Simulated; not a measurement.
The numbers below are computed, except where a source is named.
Species: Cf IV. Configuration: [Rn] 5f8.5 6f0.5 (fractional occupations, a model configuration). Code: a radial shooting solver on a logarithmic mesh with Libxc functionals. Model: scalar-relativistic Kohn-Sham, LDA (Slater exchange, Perdew-Wang correlation), spin-polarised, spherical densities, point nucleus; open shells are filled with parallel spins first (spin-orbit coupling, left out, can overturn this in heavy ions).

Unscreened Slater integrals over Kohn-Sham orbitals (cm^-1). They are taken over the spin-up orbitals.

integral,value
"F0(6f,6f)",42756
"F2(6f,6f)",23430
"F4(6f,6f)",15704
"F6(6f,6f)",11643
"F0(6f,5f)",54898
"F2(6f,5f)",7503.5
"F4(6f,5f)",2791.0
"F6(6f,5f)",1662.7
"G0(6f,5f)",1904.3
"G2(6f,5f)",2092.4
"G4(6f,5f)",1616.3
"G6(6f,5f)",1261.4
"F0(6f,6p)",53739
"F2(6f,6p)",11309
"G2(6f,6p)",2175.2
"G4(6f,6p)",1702.3
"F0(6f,6s)",54375
"G3(6f,6s)",865.15
"F0(5f,5f)",182080
"F2(5f,5f)",90886
"F4(5f,5f)",59479
"F6(5f,5f)",43717
"F0(5f,6p)",142920
"F2(5f,6p)",62822
"G2(5f,6p)",39764
"G4(5f,6p)",29712
"F0(5f,6s)",164730
"G3(5f,6s)",50987
"F0(6p,6p)",125900
"F2(6p,6p)",69079
"F0(6p,6s)",137490
"G1(6p,6s)",84694
"F0(6s,6s)",154900

Derived for the open shells (J is the average intra-shell exchange parameter used in DFT+U). 5f: F4/F2 = 0.654, F6/F2 = 0.481, J = (286 F2 + 195 F4 + 250 F6)/6435 = 7540 cm^-1. 6f: F4/F2 = 0.670, F6/F2 = 0.497, J = (286 F2 + 195 F4 + 250 F6)/6435 = 1970 cm^-1.

Time and hardware: the run behind this took 0.37 s (wall time) on one thread (processor not recorded).
